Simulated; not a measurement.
Values are calculated unless marked as measured or tabulated.
The einsteinium ion Es+, configuration [He] 2s2 2p(1/2: 2, 3/2: 3) 3s2 3p6 3d10 4s2 4p6 4d10 4f14 5s2 5p6 5d10 5f11 6s2 6p6 7s2 (not the ground configuration). Code: a radial shooting solver on a logarithmic mesh with Libxc functionals. Model: Dirac Kohn-Sham, BLYP, spin-unpolarised, spherical densities, finite nucleus; open shells fill j = l - 1/2 first; Fermi nuclear charge, rms radius 5.85 fm (estimated from 0.836 A^(1/3) + 0.57 fm).

Normalised radial functions P(r) = r R(r) (large component), r in bohr:

r           5d5/2    6p1/2
0.001533   0.0001   0.0252
0.001799   0.0001   0.0291
0.002112   0.0002   0.0336
0.002458   0.0003   0.0387
0.002885   0.0005   0.0449
0.003385   0.0007   0.0523
0.003973   0.0011   0.0609
0.004625   0.0017   0.0703
0.005428   0.0027   0.0818
0.006369   0.0042   0.0949
0.007474   0.0064   0.1096
0.008701   0.0096   0.1249
0.01021    0.0145   0.1420
0.01198    0.0219   0.1594
0.01406    0.0326   0.1756
0.01637    0.0471   0.1882
0.01921    0.0684   0.1961
0.02254    0.0979   0.1951
0.02646    0.1374   0.1814
0.0308     0.1858   0.1533
0.03614    0.2488   0.1050
0.04241    0.3226   0.0373
0.04977    0.4024  -0.0461
0.05794    0.4748  -0.1314
0.068      0.5328  -0.2121
0.0798     0.5514  -0.2626
0.09364    0.5073  -0.2607
0.109      0.3894  -0.1960
0.1279     0.1793  -0.0627
0.1501    -0.1020   0.1123
0.1762    -0.4066   0.2780
0.2051    -0.6490   0.3678
0.2407    -0.7718   0.3384
0.2824    -0.6918   0.1666
0.3315    -0.3905  -0.1045
0.3859     0.0555  -0.3653
0.4528     0.5859  -0.5302
0.5314     1.0422  -0.4960
0.6236     1.3085  -0.2479
0.726      1.3417   0.1221
0.8519     1.1780   0.5342
0.9997     0.8978   0.8510
1.173      0.5983   1.0006
1.366      0.3591   0.9811
1.603      0.1828   0.8326
1.881      0.0798   0.6198
2.207      0.0294   0.4064
2.57       0.0096   0.2413
3.015      0.0024   0.1216
3.539      0.0005   0.0524
4.153      0.0001   0.0189
4.834      0.0000   0.0059
5.673      0.0000   0.0014
6.657      0.0000   0.0002
7.813      0.0000   0.0000
9.095      0.0000   0.0000
10.67      0.0000   0.0000

5d5/2: eigenvalue -143.55 eV, 2 radial nodes at r = 0.142, 0.379 bohr, <r> = 0.754 bohr, 90 % of the charge inside 1.10 bohr. 6p1/2: eigenvalue -47.090 eV, 4 radial nodes at r = 0.0457, 0.136, 0.313, 0.693 bohr, <r> = 1.39 bohr, 90 % of the charge inside 2.01 bohr.

Cost: the calculation behind this needed 0.19 s of wall time on one thread (processor not recorded).
